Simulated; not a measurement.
Reaction (atomization): `O=C1O[SiH]1F` → C• + F• + H• + 2 O• + Si•

Calculated with an electronic-structure code (gas phase, PBE0-D4/def2-TZVP geometries, no zero-point term in ΔE). CCSD(T)/CBS is the MP2 limit (def2-TZVPP, def2-QZVPP) plus CCSD(T) − MP2 in def2-TZVPP, frozen cores. This one scheme is used for every species, atoms too. DFT in def2-TZVPP. No spin–orbit coupling; open shells (•) take unrestricted orbitals. Spin–orbit coupling would lower the free atoms: a little for C, F, O, Si.

`O=C1O[SiH]1F`:

Z-matrix (Å, degrees):
```
Si
F 1 1.577
C 1 1.806 2 122.9
O 1 1.678 2 116.4 3 54.7
H 1 1.472 2 107.7 3 -169.5
O 3 1.176 1 169.1 2 -80.1
```

```
   level  ΔE (eV)
  B2PLYP    26.89
PBE-QIDH    26.79
```

(1) What does CCSD(T)/CBS give? (Best estimate.)

Largest T1 diagnostic among the species: 0.017.

Results:

(1) The calculation gave: +27.16 eV. The listed levels differ from it by -0.27, -0.37 eV.

At CCSD(T), def2-SVP lies −2.31 eV from the extrapolated value and def2-TZVPP −0.96 eV: correlation converges slowly with the basis, and small sets miss more of it in the bonded molecule than in its fragments. From PBE to PBE0 (25 % exact exchange), in def2-TZVPP and without D4, ΔE moves by −1.32 eV: exact exchange takes away binding that semilocal exchange gives to molecules.

For atomizations the MP2-based limit and the directly extrapolated one differ by several kJ/mol either way, and by 10 to 25 for some Ge, Se and Sn compounds, so smaller differences from it don't rank the levels.

Wall times of runs on species here (6 atoms): PBE0-D4/def2-TZVPP single point, 2.5 s; CCSD(T)/def2-SVP single point, 3 s; MP2/def2-QZVPP single point, 15 s; PBE0-D4/def2-TZVP relaxation, 39 s; CCSD(T)/def2-TZVPP single point, 71 s; PBE0-D4/def2-TZVP vibrational analysis, 88 s. They ran on 2 threads of Arm Neoverse V1. The hosts were shared, and the program was a development build.
